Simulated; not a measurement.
Reactions of C4H9Al, SMILES `C=C[CH2][AlH][CH3]`.

Program: an electronic-structure code. Geometries: PBE0-D4/def2-TZVP. ΔE: electronic, gas phase. CBS: MP2 limit from def2 TZ/QZ plus the TZ coupled-cluster correction, frozen cores. This one scheme is used for every species. Triplets are unrestricted, without spin–orbit coupling. Elements past krypton have def2 core potentials. For I outer-core shells are correlated without core-valence functions, which leaves a few kJ/mol of doubt a bond. Each species was taken in one conformer, which may not be the lowest.

```
                                                           reaction  HF/CBS(def2) (kJ/mol)  MP2/CBS(def2) (kJ/mol)
                          `C=C[CH2][AlH][CH3]` → `CC/C=[CH]/[AlH2]`                      3                      48
           `C=C[CH2][AlH][CH3]` + `BO` → `[CH3][AlH][BH]O` + `C=CC`                     31                      72
`C=C[CH2][AlH][CH3]` + `O[SiH2]O` → `[CH3][AlH][O][SiH2]O` + `C=CC`                   -206                    -152
         `C=C[CH2][AlH][CH3]` + CH₃OH → `CO[CH2][AlH][CH3]` + `C=C`                     55                      98
      `C=C[CH2][AlH][CH3]` → `C=[CH][AlH][CH3]` + `[CH2]` (triplet)                    271                     468
             `C=C[CH2][AlH][CH3]` + HCl → `C=C[CH2][AlH][Cl]` + CH₄                   -193                    -175
              `C=C[CH2][AlH][CH3]` + H–F → `C=C[CH2][AlH][F]` + CH₄                   -220                    -190
                `C=C[CH2][AlH][CH3]` + HI → `C=CCI` + `[CH3][AlH2]`                     23                      51
                        `C=C[CH2][AlH][CH3]` → `C=[C](C)[AlH][CH3]`                    -20                      12
                 `C=C[CH2][AlH][CH3]` + H₂ → `[CH3][AlH2]` + `C=CC`                    -64                       6
```

(1) Give the CCSD(T)/CBS values in the same order. (Estimate.)

Largest T1 diagnostic: 0.014, for `BO`.

## Answers

(1) The calculation gave: 40, 55, -158, 83, 447, -172, -191, 48, 6, -8 kJ/mol.

Wall times of runs on species here (2 to 14 atoms): PBE0-D4/def2-TZVP relaxation (22 runs), 0.15 s to 4.4 min each on 2 to 4 threads, plus one NVIDIA H100 GPU for one of the runs; PBE0-D4/def2-TZVP vibrational analysis (19 runs), 0.15 s to 3.9 min each on 2 to 4 threads. They ran on various AMD EPYC, Arm Neoverse and Intel Xeon processors (where recorded). Some hosts and some GPUs were shared with other jobs. The program was a development build.
